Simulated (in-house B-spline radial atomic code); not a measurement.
Ionisation energies with and without relativity, with size and susceptibility from the Dirac run. Dirac energy differences include first-order Breit, QED and recoil terms. NIST's values go from ground level to ground level; the uncertainty of those that are theory runs from under 0.1 % in few-electron ions to several per cent in heavy many-electron ones. Computed with a B-spline radial code for spherical atoms: non-relativistic Hartree-Fock and Dirac-Hartree-Fock, averages of the configuration (point nuclei without relativity, finite nuclei with it).

| ion | configuration | configuration after | ionisation non-relativistic (eV) | ionisation Dirac Breit and QED (eV) | tabulated value (eV) | radius at density 0.001 (bohr) | diamagnetic susceptibility (10⁻⁶ cm³/mol) |
| --- | --- | --- | --- | --- | --- | --- | --- |
| S2+ | [Ne] 3s2 3p2 | [Ne] 3s2 3p1 | 33.31 | 33.30 | 34.86 | 3.402 | -11.981 |
| Ce2+ | [Xe] 4f2 | [Xe] 4f1 | 20.36 | 17.23 | 20.1974 | 3.665 | -34.229 |
| Sm2+ | [Xe] 4f6 | [Xe] 4f5 | ? | ? | ? | ? | ? |
| Os2+ | [Xe] 4f14 5d6 | [Xe] 4f14 5d5 | ? | ? | ? | ? | ? |
| Rn2+ | [Xe] 4f14 5d10 6s2 6p4 | [Xe] 4f14 5d10 6s2 6p3 | 28.43 | 29.12 | 29.4 | 4.033 | -44.591 |

(1) Fill in the row of Sm2+.

(2) Fill in the row of Os2+.

Answers

(1) ionisation non-relativistic (eV): 23.34; ionisation Dirac Breit and QED (eV): 19.68; tabulated value (eV): 23.55; radius at density 0.001 (bohr): 3.498; diamagnetic susceptibility (10⁻⁶ cm³/mol): -31.972.

(2) ionisation non-relativistic (eV): 28.25; ionisation Dirac Breit and QED (eV): 27.20; tabulated value (eV): 25; radius at density 0.001 (bohr): 3.631; diamagnetic susceptibility (10⁻⁶ cm³/mol): -33.394.

Cost: 20 timed runs behind this took 0.03 to 2.1 s of wall time each (median 0.45 s), on one thread (processor not recorded).
